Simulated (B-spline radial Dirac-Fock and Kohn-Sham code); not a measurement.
## No²⁺: non-radiative channels of the K vacancy

System: nobelium as No²⁺ in the configuration [Rn] 5f14.

Input of the calculation (task.json; shells as n, l, electrons):

```json
{"items": [{
  "Z": 102,
  "q": 2,
  "cfg": [[1, 0, 2], [2, 0, 2], [2, 1, 6], [3, 0, 2], [3, 1, 6], [3, 2, 10], [4, 0, 2], [4, 1, 6], [4, 2, 10], [4, 3, 14], [5, 0, 2], [5, 1, 6], [5, 2, 10], [5, 3, 14], [6, 0, 2], [6, 1, 6]],
  "A": 259,
  "rrms": 5.8989,
  "do": ["binding", "quiet", "decay"],
  "holes": ["K", "L1", "L2", "L3", "M1", "M2", "M3", "M4", "M5", "N1", "N2", "N3", "N4", "N5", "N6", "N7"]
}]}
```

Launch: `python xray_run.py task.json out`

These are calculated numbers from an atomic code on a B-spline grid; the model is independent-particle rates on relativistic LDA orbitals of the hole state (multipoles up to L = 3, Coulomb Auger matrix elements, transition energies from Dirac-Fock). Kinetic energies are configuration averages from the vacuum level; the two-hole energies are estimated from single-hole states. The rates lack the Breit term, which in heavy atoms raises K-L1L1 and K-L1L2.

```csv
transition,kinetic energy (eV),width (meV),share (%)
K-L1L1,90340.8,290,11.4
K-L1L2,91314.9,503,19.9
K-L1L3,97783.0,191,7.5
K-L2L3,98681.8,397,15.7
K-L3L3,105135.6,107,4.2
K-L1M1,112124.0,121,4.8
K-L1M2,112545.2,120,4.7
K-L2M1,113082.4,84.0,3.3
K-L2M3,115066.1,87.6,3.5
K-L3M2,119927.0,71.3,2.8
```

The listed channels hold 78 % of the non-radiative rate. Summed by principal shells, of 2.53 eV in all: KLL 59.6 %, KLM 26.0 %, KLN 7.1 %, KMM 2.7 %, KLO 1.9 %, KMN 1.5 %.
